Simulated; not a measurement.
The antimony ion Sb4+, configuration [Kr] 4d10 5s1. Calculated with a radial shooting solver on a logarithmic mesh with Libxc functionals: Dirac Kohn-Sham, BLYP, spin-unpolarised, spherical densities, finite nucleus; Fermi nuclear charge, rms radius 4.6802 fm.

Unscreened Slater integrals over Kohn-Sham orbitals (hartree). Large and small components are both included.

F0(5s1/2,5s1/2): 0.45977
F0(5s1/2,4d5/2): 0.55502
G2(5s1/2,4d5/2): 0.078970
F0(5s1/2,4d3/2): 0.55607
G2(5s1/2,4d3/2): 0.076573
F0(5s1/2,4p3/2): 0.56870
G1(5s1/2,4p3/2): 0.043411
F0(4d5/2,4d5/2): 0.88779
F2(4d5/2,4d5/2): 0.44810
F4(4d5/2,4d5/2): 0.29617
F0(4d5/2,4d3/2): 0.89298
F2(4d5/2,4d3/2): 0.45059
G2(4d5/2,4d3/2): 0.45022
G4(4d5/2,4d3/2): 0.29762
F0(4d5/2,4p3/2): 0.95745
F2(4d5/2,4p3/2): 0.48419
G1(4d5/2,4p3/2): 0.61575
G3(4d5/2,4p3/2): 0.38015
F0(4d3/2,4d3/2): 0.89827
F2(4d3/2,4d3/2): 0.45323
F0(4d3/2,4p3/2): 0.96400
F2(4d3/2,4p3/2): 0.48855
G1(4d3/2,4p3/2): 0.62186
G3(4d3/2,4p3/2): 0.38417
F0(4p3/2,4p3/2): 1.0462
F2(4p3/2,4p3/2): 0.54866

Run time: the run behind this took 0.12 s of wall time on one thread (processor not recorded).
